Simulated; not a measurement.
Dispersion coefficients C6 (hartree bohr^6) between ground-configuration atoms and ions, from the Casimir-Polder integral (3/pi) of alpha_A(iw) alpha_B(iw). Method: scalar-relativistic Kohn-Sham, LDA (Slater exchange, Perdew-Wang correlation), spin-polarised, spherical densities, finite nucleus; open shells are filled with parallel spins first (spin-orbit coupling, left out, can overturn this in heavy ions); Fermi nuclear charge, rms radius of each element as measured or else 0.836 A^(1/3) + 0.57 fm; computed with a radial shooting solver on a logarithmic mesh with Libxc functionals. Response by self-consistent Sternheimer equations with the Hartree and adiabatic LDA kernel, the relativistic mass of each level held fixed and spin-orbit coupling left out. For heavy and open-shell atoms this level of theory can miss by tens of per cent.

C6,In+,Xe,He,Au2+,Fm
In+,155.4,,,,
Xe,217.4,306.5,,,
He,16.25,23.13,1.865,,
Au2+,89.61,126.9,10.39,58.78,
Fm,451.3,615.0,42.30,230.4,1503

Static polarisabilities (bohr^3): In+ ([Kr] 4d10 5s2) 22.77, Xe ([Xe]) 28.73, He ([He]) 1.658, Au2+ ([Xe] 4f14 5d9) 8.904, Fm ([Rn] 5f12 7s2) 109.3. The combination rule 2 Ca Cb / ((alpha_b/alpha_a) Ca + (alpha_a/alpha_b) Cb) gives 217.0 for In+-Xe, against 217.4 from the integral.

Time and hardware: 5 timed runs behind this took 0.07 to 1.9 s of wall time each (median 1.1 s), on one thread (processor not recorded).
